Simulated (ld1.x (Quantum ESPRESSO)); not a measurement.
**Scattering properties, PAW potential for dysprosium (Dy)**

dysprosium, PAW, made with ld1.x (Quantum ESPRESSO) 7.5 (PBE, scalar-relativistic). Core [Kr] 4d10 5s2, reference 4f10 5p6 5d0 6s0 6p0 (charge +2). Waves: 6s (bound, empty): rcut 2.35, rcutus 3.20 bohr; 6s channel at 0.85 Ry: rcut 2.35, rcutus 3.20 bohr; 5p (bound): rcut 1.95, rcutus 2.15 bohr; 6p (bound, empty): rcut 1.95, rcutus 2.15 bohr; 5d (bound, empty): rcut 2.15, rcutus 2.35 bohr; 5d channel at -0.25 Ry: rcut 2.15, rcutus 2.35 bohr; 4f (bound): rcut 0.95, rcutus 1.25 bohr; 4f channel at 0.65 Ry: rcut 0.95, rcutus 1.25 bohr. Local part: all-electron potential smoothed inside 1.30 bohr (lloc = -1). Core correction: a·sin(br)/r model core, default radius (ld1.x builds one for every PAW set, though the input has nlcc=.false.). Augmentation charge: PSQ, inside the norm-conserving radii.

The phase is arctan(r·u′/u) with u = r·R(r), unwrapped; energies in Ry, scanned from -5 to 5 Ry. A pole is an energy at which the radial function vanishes at the test radius. The pseudo phase is shifted by a multiple of π to meet the all-electron one at the reference energy, and phase errors are pseudo minus all-electron; the curves can meet again beyond the range given. Levels narrower than the energy grid can be missing from the lists of poles. n/a: not evaluated, since a narrow level or a reset projector energy made the automatic matching unsafe.

For each channel, where are the poles, and over which energies does the pseudopotential scatter like the atom?

| channel | radius (bohr) | reference energy (Ry) | poles, all-electron | poles, pseudo | unbroken range about the reference energy with phases within 0.05 rad | phase error 1 Ry above the reference energy (rad) |
| --- | --- | --- | --- | --- | --- | --- |
| s | 3.50 | -1.07 | 0.05 | 0.05 | n/a | n/a |
| p | 3.50 | -0.75 | -2.86, 1.02 | -2.86, 1.02 | below 2.9 | -0.000 |
| d | 3.50 | -1.00 | -0.69, 2.82 | -0.69, 2.76 | below 4.1 | -0.000 |
| f | 3.50 | -1.26 | -1.24, 1.49 | -1.24, 1.49 | the whole range | +0.000 |

Note: ghost state, extra bound levels that the all-electron valence spectrum of the same l lacks: s at -259.0 eV. A true bound ghost makes a file unfit for plane-wave use.

Phases in the p channel:

```tsv
E (Ry)	all-electron	pseudo
-5.00	1.421	1.421
-4.74	1.415	1.415
-4.48	1.409	1.409
-4.22	1.401	1.401
-3.96	1.391	1.391
-3.70	1.379	1.379
-3.44	1.361	1.361
-3.18	1.325	1.325
-2.92	-0.490	-0.490
-2.66	-1.747	-1.747
-2.40	-1.792	-1.792
-2.14	-1.826	-1.826
-1.88	-1.866	-1.866
-1.62	-1.921	-1.921
-1.36	-2.006	-2.006
-1.10	-2.160	-2.160
-0.84	-2.507	-2.507
-0.58	-3.322	-3.322
-0.32	-4.075	-4.075
-0.06	-4.385	-4.385
0.20	-4.528	-4.528
0.46	-4.610	-4.610
0.72	-4.665	-4.665
0.98	-4.706	-4.707
1.24	-4.741	-4.742
1.50	-4.773	-4.775
1.76	-4.805	-4.808
2.02	-4.840	-4.845
2.28	-4.883	-4.892
2.54	-4.943	-4.959
2.80	-5.036	-5.074
3.06	-5.217	-5.327
3.32	-5.683	-6.086
3.58	-6.711	-7.104
3.84	-7.311	-7.470
4.10	-7.530	-7.615
4.36	-7.634	-7.692
4.62	-7.695	-7.740
4.88	-7.736	-7.775
```

Timing: the run behind this took 2.5 s of wall time on one thread (processor not recorded).
